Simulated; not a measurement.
`O[SiH2]/C=C/[SiH3]` + `FBS` → `O[SiH2]SBF` + `C=C[SiH3]`  (ligand exchange at the Si–C bond)

Gas-phase electronic energies from the program, PBE0-D4/def2-TZVP geometries. CCSD(T)/CBS adds triple-zeta CCSD(T) − MP2 to the extrapolated MP2 energy (def2 sets, frozen cores). This one scheme is used for every species. Functionals use def2-TZVPP. Each species was taken in one conformer, which may not be the lowest.

`O[SiH2]/C=C/[SiH3]`:

```xyz
13

O     0.121   -0.188    2.726
Si   -1.159   -0.445    1.721
C    -0.682   -0.167   -0.058
C     0.516    0.299   -0.428
Si    1.016    0.581   -2.200
H     0.792   -0.870    2.771
H    -2.209    0.517    2.137
H    -1.684   -1.834    1.864
H    -1.415   -0.398   -0.834
H     1.237    0.533    0.357
H     2.217   -0.231   -2.541
H     1.360    2.011   -2.429
H    -0.111    0.193   -3.087
```

`FBS`:

```xyz
5

F     0.156    1.757    0.288
B    -0.175    0.513   -0.011
S     1.018   -0.781    0.338
H    -1.242    0.288   -0.497
H     0.243   -1.777   -0.119
```

`O[SiH2]SBF`:

Z-matrix (Å, degrees):
```
Si
S 1 2.149
O 1 1.639 2 112.7
H 1 1.483 2 103.8 3 -121.7
H 1 1.476 2 110.5 3 117.8
B 2 1.803 1 97.7 3 -72.3
H 3 0.959 1 118.2 2 -56.5
F 6 1.321 2 118.2 1 177.6
H 6 1.195 2 122.9 1 -3.0
```

`C=C[SiH3]`:

Cartesian coordinates in Å:
```
C 0.955 -0.591 1.060
C -0.139 0.081 0.712
Si -0.624 0.388 -1.056
H 1.633 -1.002 0.316
H 1.224 -0.762 2.098
H -0.777 0.467 1.506
H -1.958 -0.202 -1.350
H 0.394 -0.226 -1.950
H -0.708 1.848 -1.336
```

| level | ΔE (kJ/mol) |
| --- | --- |
| r2SCAN | -62.1 |
| MP2/CBS(def2) | -65.6 |

What does CCSD(T)/CBS give? (An estimate is asked.)

The program gave: -61.4 kJ/mol. The listed levels differ from it by -0.7, -4.2 kJ/mol.

Largest T1 diagnostic among the species: 0.014.

CCSD(T)/CBS has its own doubt, a few kJ/mol and more with outer-core shells, so smaller differences from it don't rank the levels.

Wall-clock times of runs on species here (5 to 13 atoms): PBE0-D4/def2-TZVPP single point (4 runs), 0.65 to 3.5 s each; PBE0-D4/def2-TZVP relaxation (4 runs), 3.8 to 27 s each; CCSD(T)/def2-TZVPP single point (4 runs), 4.3 s to 4.1 min each; PBE0-D4/def2-TZVP vibrational analysis (3 runs), 15 s to 2.9 min each. They ran on 2 to 4 threads of Intel Xeon 6975P-C (where recorded). Some hosts were shared, and the program was a development build.
